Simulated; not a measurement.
Yb XLIII, configuration [Ar] 3d10.

Calculated with a radial shooting solver on a logarithmic mesh with Libxc functionals: scalar-relativistic Kohn-Sham, PW91, spin-polarised, spherical densities, point nucleus.

Energy parts (eV):
| part | energy |
|---|---|
| total | -351058.75 |
| kinetic | 385009.09 |
| electron-nucleus | -799340.93 |
| Hartree | 69274.57 |
| exchange-correlation | -6001.48 |

Orbitals (lengths in bohr, moments of r in powers of bohr; <r^-3> diverges for s and p1/2; r(max) is where P^2 peaks; r(90%) holds 90 % of the orbital's charge):
orbital  occ.  eigenvalue (eV)  r(90%)   r(max)  <1/r>  <r^-3>
1s          2        -63274.35  0.0357  0.01237  80.68       -
2s          2        -12355.62   0.129  0.07049  18.85       -
2p          6        -11130.15   0.120  0.05746  17.30   16060
3s          2        -4213.861   0.310   0.1974  7.101       -
3p          6        -3842.792   0.314   0.1940  6.628    3673
3d         10        -3407.637   0.293   0.1573  6.283   487.0
4s          0        -2071.990   0.593   0.4174  3.515       -
4p          0        -1929.584   0.610   0.4265  3.323    1256

The highest occupied level is 3d at -3407.6 eV. For comparison, the ionisation energy in NIST's Atomic Spectra Database is 3443 eV (theoretical). In exact Kohn-Sham theory the highest level is minus the ionisation energy, but local and semilocal functionals leave it too shallow, through self-interaction and a potential that decays too fast; potentials with the right tail come closer. The density falls to 0.001 e/bohr^3 at r = 0.70 bohr. Summed over all electrons, <r^2> = 0.8889 bohr^2, which gives a Langevin (diamagnetic) susceptibility term of -0.704 x 10^-6 cm^3/mol.

Run on one thread of a shared host, so times are rough (Arm Neoverse N1): 0.23 s of CPU time, 0.23 s wall, 15 iterations on 2476 mesh points.
